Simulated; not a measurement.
The gradient vanishes at this geometry of [BeH3]− (point group D3h).

```xyz
4

Be     0.0000     0.0000     0.0000
H      1.4262     0.0000     0.0000
H     -0.7131     1.2351     0.0000
H     -0.7131    -1.2351     0.0000
```
Charge -1, spin multiplicity 1.

### Question
Minimum or saddle, according to CCSD(T)/def2-TZVPD, restricted, no frozen orbitals as run?

### Answer
Minimum. Harmonic wavenumbers (cm⁻¹): 821, 861, 861, 1673, 1673, 1677.
